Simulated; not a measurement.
Reactions of ClFH4O2Si2 (`O[Si](F)(Cl)O[SiH3]`).

Computed with an electronic-structure code on PBE0-D4/def2-TZVP structures; ΔE is electronic, products minus reactants. CBS: MP2 limit from def2 TZ/QZ plus the TZ coupled-cluster correction, frozen cores. This one scheme is used for every species. Functionals use def2-TZVPP. B3LYP here is the variant with VWN-RPA as its local correlation; programs differ in this. No spin–orbit coupling; open shells (•) take unrestricted orbitals. Elements past krypton have def2 core potentials. For Se, Te outer-core shells are correlated without core-valence functions, which leaves a few kJ/mol of doubt a bond. Scalar relativity is left out up to krypton. Each species was taken in one conformer, which may not be the lowest.

```json
{"reaction": "`O[Si](F)(Cl)O[SiH3]` + H₂O → `O[Si](O)(F)Cl` + `O[SiH3]`", "PBE0-D4 (kJ/mol)": "17", "B3LYP-D4 (kJ/mol)": "21", "ωB97X-V (kJ/mol)": "17", "CCSD(T)/CBS(def2) (kJ/mol)": "22"}
{"reaction": "`O[Si](F)(Cl)O[SiH3]` + CH₃OH → `CO[SiH3]` + `O[Si](O)(F)Cl`", "PBE0-D4 (kJ/mol)": "15", "B3LYP-D4 (kJ/mol)": "17", "ωB97X-V (kJ/mol)": "15", "CCSD(T)/CBS(def2) (kJ/mol)": "17"}
{"reaction": "`O[Si](F)(Cl)O[SiH3]` + `N=C(N)[SeH]` → `N=C(N)[Se][SiH3]` + `O[Si](O)(F)Cl`", "PBE0-D4 (kJ/mol)": "30", "B3LYP-D4 (kJ/mol)": "45", "ωB97X-V (kJ/mol)": "42", "CCSD(T)/CBS(def2) (kJ/mol)": "40"}
{"reaction": "`O[Si](F)(Cl)O[SiH3]` → `[OH]`• + `F[Si](Cl)O[SiH3]`•", "PBE0-D4 (kJ/mol)": "560", "B3LYP-D4 (kJ/mol)": "559", "ωB97X-V (kJ/mol)": "579", "CCSD(T)/CBS(def2) (kJ/mol)": "590"}
{"reaction": "`O[Si](F)(Cl)O[SiH3]` + `CN[SiH2]F` → `CN([SiH3])[SiH2]F` + `O[Si](O)(F)Cl`", "PBE0-D4 (kJ/mol)": "49", "B3LYP-D4 (kJ/mol)": "57", "ωB97X-V (kJ/mol)": "54", "CCSD(T)/CBS(def2) (kJ/mol)": "52"}
{"reaction": "`O[Si](F)(Cl)O[SiH3]` + H₂Te → `O[Si](F)(Cl)[TeH]` + `O[SiH3]`", "PBE0-D4 (kJ/mol)": "71", "B3LYP-D4 (kJ/mol)": "84", "ωB97X-V (kJ/mol)": "84", "CCSD(T)/CBS(def2) (kJ/mol)": "80"}
{"reaction": "`O[Si](F)(Cl)O[SiH3]` + H₂ → `F[SiH](Cl)O[SiH3]` + H₂O", "PBE0-D4 (kJ/mol)": "86", "B3LYP-D4 (kJ/mol)": "91", "ωB97X-V (kJ/mol)": "90", "CCSD(T)/CBS(def2) (kJ/mol)": "89"}
{"reaction": "`O[Si](F)(Cl)O[SiH3]` + `N[SiH2][SeH]` → `[SiH3]N[SiH2][SeH]` + `O[Si](O)(F)Cl`", "PBE0-D4 (kJ/mol)": "45", "B3LYP-D4 (kJ/mol)": "52", "ωB97X-V (kJ/mol)": "49", "CCSD(T)/CBS(def2) (kJ/mol)": "49"}
{"reaction": "`O[Si](F)(Cl)O[SiH3]` + `[OH][Al]([OH])[Cl]` → `[OH][Al]([Cl])[O][SiH3]` + `O[Si](O)(F)Cl`", "PBE0-D4 (kJ/mol)": "-4", "B3LYP-D4 (kJ/mol)": "-2", "ωB97X-V (kJ/mol)": "-4", "CCSD(T)/CBS(def2) (kJ/mol)": "-4"}
{"reaction": "`O[Si](F)(Cl)O[SiH3]` + `OC1[SiH2]S1` → `[SiH3]OC1[SiH2]S1` + `O[Si](O)(F)Cl`", "PBE0-D4 (kJ/mol)": "22", "B3LYP-D4 (kJ/mol)": "24", "ωB97X-V (kJ/mol)": "23", "CCSD(T)/CBS(def2) (kJ/mol)": "23"}
```

Largest T1 diagnostic: 0.014, for `[SiH3]OC1[SiH2]S1`.

Wall-clock times of runs on species here (2 to 13 atoms): PBE0-D4/def2-TZVPP single point (22 runs), 0.05 to 14 s each on 2 to 4 threads, plus one NVIDIA H100 GPU for one of the runs; B3LYP-D4/def2-TZVPP single point (22 runs), 0.1 to 19 s each on 2 to 4 threads, plus one NVIDIA H100 GPU for one of the runs; wB97X-V/def2-TZVPP single point (22 runs), 0.15 to 26 s each on 2 to 4 threads, plus one NVIDIA H100 GPU for one of the runs; PBE0-D4/def2-TZVP relaxation (22 runs), 0.15 s to 3.5 min each on 2 to 4 threads, plus one NVIDIA H100 GPU for 2 of the runs; CCSD(T)/def2-TZVPP single point (22 runs), 0.1 s to 7 min each on 2 to 4 threads, plus one NVIDIA H100 GPU for 4 of the runs; PBE0-D4/def2-TZVP vibrational analysis (16 runs), 0.15 s to 3.2 min each on 2 to 4 threads. They ran on various AMD EPYC, Arm Neoverse and Intel Xeon processors (where recorded). Some hosts and some GPUs were shared, and the program was a development build.
